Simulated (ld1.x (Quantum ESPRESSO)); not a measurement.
u(r) = r·R(r): atom against pseudo-atom (Np)

Columns: radius, all-electron u(r) and pseudo u(r) of the 6p shell (level -24.50 eV) of neptunium in the configuration [Xe] 4f14 5d10 5f4 6s2 6p6 6d1 7s1.75 7p0.25; LDA (PZ), scalar-relativistic, TM scheme, ld1.x (Quantum ESPRESSO) 7.5.

| r (bohr) | all-electron | pseudo |
| --- | --- | --- |
| 0.155 | -0.0651 | 0.0181 |
| 0.310 | 0.2547 | 0.0711 |
| 0.465 | -0.2891 | 0.1548 |
| 0.620 | -0.4665 | 0.2627 |
| 0.775 | -0.2238 | 0.3860 |
| 0.930 | 0.1553 | 0.5142 |
| 1.085 | 0.4909 | 0.6352 |
| 1.240 | 0.7213 | 0.7371 |
| 1.395 | 0.8466 | 0.8091 |
| 1.550 | 0.8886 | 0.8444 |
| 1.705 | 0.8728 | 0.8415 |
| 1.860 | 0.8208 | 0.8047 |
| 2.015 | 0.7490 | 0.7430 |
| 2.170 | 0.6687 | 0.6673 |
| 2.325 | 0.5874 | 0.5873 |
| 2.480 | 0.5096 | 0.5096 |
| 2.635 | 0.4379 | 0.4379 |
| 2.790 | 0.3735 | 0.3735 |
| 2.945 | 0.3166 | 0.3166 |
| 3.100 | 0.2670 | 0.2670 |
| 3.255 | 0.2243 | 0.2243 |
| 3.410 | 0.1878 | 0.1878 |
| 3.565 | 0.1568 | 0.1568 |
| 3.720 | 0.1306 | 0.1306 |
| 3.875 | 0.1085 | 0.1085 |
| 4.030 | 0.0900 | 0.0900 |

Q: How many radial nodes do the two functions have?

A: The all-electron 6p function has n − l − 1 = 4 (the table is too coarse to show those close to the nucleus); the pseudo-wave has 0, since the states of the same l below it are removed with the core.

Q: At about which radius was the pseudo-wave matched?

A: 2.55 bohr. The columns agree to 0.0005 from 2.33 bohr on; several derivatives are matched, so the curves merge somewhat inside the radius.

Q: Is the pseudo-wave norm-conserving?

A: Yes: the TM scheme keeps the norm inside the radius equal to the all-electron one, which fixes the energy derivative of the logarithmic derivative at the level.

Timing: the run behind this took 2.5 s of wall time on one thread (processor not recorded).
